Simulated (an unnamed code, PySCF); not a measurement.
This triplet is an excited state, 1.88 eV above the relaxed singlet at the level composite: frozen-core CCSD(T) with HF/cc-pV5Z and the correlation energy extrapolated as X^-3 from cc-pVQZ and cc-pV5Z, plus full CI minus CCSD(T) in cc-pVDZ // B3LYP-D3(BJ)/def2-TZVP (unnamed code).

B3LYP has the VWN-RPA correlation part, as in Gaussian. 

The numbers are results of PySCF with B3LYP-D3(BJ)/def2-TZVP, not measurements.

```python
import json, numpy as np
from pyscf import gto, dft
from fastk import lowrank_exchange
atoms = """
Al     0.803290    -0.000004    -0.000003
H     -0.803290     0.000004     0.000003
"""
def scf(charge, spin, dm0=None):
    mol = gto.M(atom=atoms, basis='def2-tzvp', ecp={}, charge=charge, spin=spin, verbose=4, max_memory=1680)
    mf = dft.KS(mol, xc='b3lyp').density_fit(auxbasis="def2-universal-jkfit")
    mf.disp = 'd3bj'
    mf.grids.level = 3
    mf.conv_tol = 1e-8
    mf.max_cycle = 60
    mf.kernel(dm0)
    if not mf.converged:
        mf = mf.newton().run(mf.mo_coeff, mf.mo_occ).undo_soscf()
    return mf
mf = scf(0, 2)
lowrank_exchange(mf)  # same exchange matrices as the stock routine, built faster for response steps
mo, _, stable, _ = mf.stability(return_status=True)
if not stable:
    mf.kernel(mf.make_rdm1(mo, mf.mo_occ))
e, occ = np.ravel(mf.mo_energy), np.ravel(mf.mo_occ)
ev = 27.211386245988
occupied, empty = np.sort(e[occ > 0]) * ev, np.sort(e[occ == 0]) * ev
print("highest occupied levels (eV):", np.round(occupied[-6:], 3))
print("lowest empty levels (eV):", np.round(empty[:6], 3))
res = dict(converged=bool(mf.converged), energy=mf.e_tot, dispersion=float(mf.get_dispersion()) if mf.do_disp() else 0.0, nlc=bool(mf.do_nlc()), nao=mf.mol.nao, cycles=mf.cycles,
           occupied=occupied[-8:].tolist(), empty=empty[:8].tolist(), dipole=mf.dip_moment().tolist(), s2=float(mf.spin_square()[0]),
           mulliken=mf.mulliken_pop(verbose=3)[1].tolist(), meta_lowdin=mf.mulliken_meta(verbose=3)[1].tolist())
res["spin_pop"] = mf.mulliken_spin_pop(verbose=3)[1].tolist()
json.dump(res, open("result.json", "w"))
```

Output (fastk is a local helper that only speeds up exchange builds; the second block of atomic charges is the meta-Löwdin one):

```
nuclear repulsion = 4.28195529748082
number of shells = 17
number of NR pGTOs = 71
number of NR cGTOs = 43
basis = def2-tzvp
ecp = {}

******** <class 'pyscf.df.df_jk.DFUKS'> ********
method = DFUKS
initial guess = minao
damping factor = 0
level_shift factor = 0
DIIS = <class 'pyscf.scf.diis.CDIIS'>
diis_start_cycle = 1
diis_space = 8
diis_damp = 0
SCF conv_tol = 1e-08
SCF conv_tol_grad = None
SCF max_cycles = 60
direct_scf = False
number electrons alpha = 8  beta = 6
XC library pyscf.dft.libxc version 7.1.2
    S. Lehtola, C. Steigemann, M. J. T. Oliveira, and M. A. L. Marques,  SoftwareX 7, 1–5 (2018)
XC functionals = b3lyp
    P. J. Stephens, F. J. Devlin, C. F. Chabalowski, and M. J. Frisch,  J. Phys. Chem. 98, 11623 (1994)
radial grids:
    Treutler-Ahlrichs [JCP 102, 346 (1995); DOI:10.1063/1.469408] (M4) radial grids

becke partition: Becke, JCP 88, 2547 (1988); DOI:10.1063/1.454033
grids dens level: 3
symmetrized grids: False
small_rho_cutoff = 0
tot grids = 28992
******** <class 'pyscf.df.df.DF'> ********
auxbasis = def2-universal-jkfit
Calc dispersion correction with DFTD3.
Parameters: xc=b3lyp, version=d3bj, atm=False
init E= -242.882161436458

WARN: alpha nocc = 8  HOMO -0.077247631128827 >= LUMO -0.0772476311288132

  beta  nocc = 6  HOMO = -0.402695599866414  LUMO = -0.199388285400344

WARN: HOMO -0.077247631128827 >= LUMO -0.199388285400344

cycle= 1 E= -242.928081604281  delta_E= -0.0459  |g|= 0.0985  |ddm|= 0.978
  alpha nocc = 8  HOMO = -0.158105694262641  LUMO = -0.0584374297548251
  beta  nocc = 6  HOMO = -0.365433576747758  LUMO = -0.167031027937622

WARN: HOMO -0.158105694262641 >= LUMO -0.167031027937622

cycle= 2 E= -242.933300290845  delta_E= -0.00522  |g|= 0.0747  |ddm|= 0.32
  alpha nocc = 8  HOMO = -0.14623306230024  LUMO = -0.0476972444136052
  beta  nocc = 6  HOMO = -0.369765598637745  LUMO = -0.153066666142449

WARN: HOMO -0.14623306230024 >= LUMO -0.153066666142449

cycle= 3 E= -242.936998661178  delta_E= -0.0037  |g|= 0.00772  |ddm|= 0.11
  alpha nocc = 8  HOMO = -0.14412433986336  LUMO = -0.0427955425887578
  beta  nocc = 6  HOMO = -0.362377597570939  LUMO = -0.145448500277903

WARN: HOMO -0.14412433986336 >= LUMO -0.145448500277903

cycle= 4 E= -242.937101234813  delta_E= -0.000103  |g|= 0.00274  |ddm|= 0.0231
  alpha nocc = 8  HOMO = -0.14469159982437  LUMO = -0.043290971908835
  beta  nocc = 6  HOMO = -0.364484625788215  LUMO = -0.145912135129201

WARN: HOMO -0.14469159982437 >= LUMO -0.145912135129201

cycle= 5 E= -242.937109535755  delta_E= -8.3e-06  |g|= 0.00085  |ddm|= 0.005
  alpha nocc = 8  HOMO = -0.14493724740924  LUMO = -0.0433831808701601
  beta  nocc = 6  HOMO = -0.364602486380356  LUMO = -0.146025733652138

WARN: HOMO -0.14493724740924 >= LUMO -0.146025733652138

cycle= 6 E= -242.93711073682  delta_E= -1.2e-06  |g|= 0.0002  |ddm|= 0.00213
  alpha nocc = 8  HOMO = -0.144911292760188  LUMO = -0.0433216232189384
  beta  nocc = 6  HOMO = -0.364612034772032  LUMO = -0.145948079167763

WARN: HOMO -0.144911292760188 >= LUMO -0.145948079167763

cycle= 7 E= -242.937110875118  delta_E= -1.38e-07  |g|= 7.7e-05  |ddm|= 0.000759
  alpha nocc = 8  HOMO = -0.144927968273889  LUMO = -0.0433185638376816
  beta  nocc = 6  HOMO = -0.364617760086871  LUMO = -0.145944433325777

WARN: HOMO -0.144927968273889 >= LUMO -0.145944433325777

cycle= 8 E= -242.937110887815  delta_E= -1.27e-08  |g|= 1.27e-05  |ddm|= 0.000264
  alpha nocc = 8  HOMO = -0.144927125581999  LUMO = -0.0433142047194615
  beta  nocc = 6  HOMO = -0.364614059888606  LUMO = -0.145944160476944

WARN: HOMO -0.144927125581999 >= LUMO -0.145944160476944

cycle= 9 E= -242.937110888231  delta_E= -4.16e-10  |g|= 1.85e-06  |ddm|= 5.4e-05
  alpha nocc = 8  HOMO = -0.144927347058301  LUMO = -0.0433141926710068
  beta  nocc = 6  HOMO = -0.364614280119296  LUMO = -0.145944170027555

WARN: HOMO -0.144927347058301 >= LUMO -0.145944170027555

Extra cycle  E= -242.937110888242  delta_E= -1.09e-11  |g|= 7.8e-07  |ddm|= 7.21e-06
converged SCF energy = -242.937110888242  <S^2> = 2.0037902  2S+1 = 3.0025257
uhf_internal: lowest eigs of H = [3.01835063e-05 2.35695486e-01 2.46607131e-01]
<class 'pyscf.df.df_jk.DFUKS'> wavefunction is stable in the internal stability analysis
highest occupied levels (eV): [-73.563 -73.487 -11.192  -9.922  -7.111  -3.944]
lowest empty levels (eV): [-3.971 -2.405 -1.807 -1.179  0.764  1.645]
Calc dispersion correction with DFTD3.
Parameters: xc=b3lyp, version=d3bj, atm=False
Dipole moment(X, Y, Z, Debye):  0.57706, -0.00000, -0.00000
 ** Mulliken atomic charges   ( Nelec_alpha | Nelec_beta ) **
charge of  0Al =      0.02999  (     7.35188      5.61813 )
charge of  1H =     -0.02999  (     0.64812      0.38187 )
 ** Mulliken pop alpha/beta on meta-lowdin orthogonal AOs **
 ** Mulliken atomic charges   ( Nelec_alpha | Nelec_beta ) **
charge of  0Al =      0.06420  (     7.36220      5.57360 )
charge of  1H =     -0.06420  (     0.63780      0.42640 )
 ** Mulliken Spin Density (per atom)  **
spin density of  0 Al =      1.73375
spin density of  1 H =      0.26625
```

Cost: roughly 3 core-seconds.
